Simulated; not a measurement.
Input file for Al2(mu-H)2(F)4 (Al₂F₄H₂), SMILES [F][AlH][F].[F][AlH][F] (of the two monomers; the molecule is their bridged dimer), neutral, multiplicity 1, CAM-B3LYP/def2-SVPD. Geometry optimised at B3LYP-D3(BJ)/def2-SVP. The isomer is the one that the SMILES or the coordinates give; other isomers of the formula were not compared.

Input:
```yaml
crystal:
  periodic: [false, false, false]
  atoms:
    - {symbol: Al, position_ang: [0.00000000, -0.00000000, 1.26940045]}
    - {symbol: Al, position_ang: [-0.00000000, 0.00000000, -1.26940045]}
    - {symbol: H, position_ang: [1.17118830, -0.00000000, -0.00000000]}
    - {symbol: F, position_ang: [-0.00000000, 1.45613510, 2.05172039]}
    - {symbol: F, position_ang: [-0.00000000, -1.45613510, 2.05172039]}
    - {symbol: H, position_ang: [-1.17118830, 0.00000000, 0.00000000]}
    - {symbol: F, position_ang: [0.00000000, 1.45613510, -2.05172039]}
    - {symbol: F, position_ang: [0.00000000, -1.45613510, -2.05172039]}
basis:
  gaussian:
    orbitals: def2-SVPD
hamiltonian:
  xc: {name: CAM-B3LYP}
```

Output:

```
Functional definition: CAM-B3LYP
integrals: 0.12 GiB planned
1344 factors; their error is unknown
integrals: 0.14 GiB planned
532 factors; integrals over basis functions are off by at most 2.4e-5 eV
mean field: 1.04 GiB planned
mean field evaluation 1: about -24080.6560 eV, gradient 7.0e1 eV
mean field evaluation 2: about -24072.4459 eV, gradient 1.1e2 eV
mean field evaluation 4: about -24088.4715 eV, gradient 2.7e-1 eV
mean field evaluation 8: about -24088.5936 eV, gradient 8.9e-3 eV
mean field -24088.59355918 eV, -885.2394854646 hartree, gradient 1.7e-5 eV, S^2 0.000000; 0 other end points of the search recorded, 0 dependent functions left out
reference -24088.59370782 eV, -885.2394909273 hartree; 32, 32 occupied and 124, 124 virtual orbitals, 1344 factors
Total energy: -24088.59370782 eV, -885.2394909273 hartree
```

Self-consistency was reached.
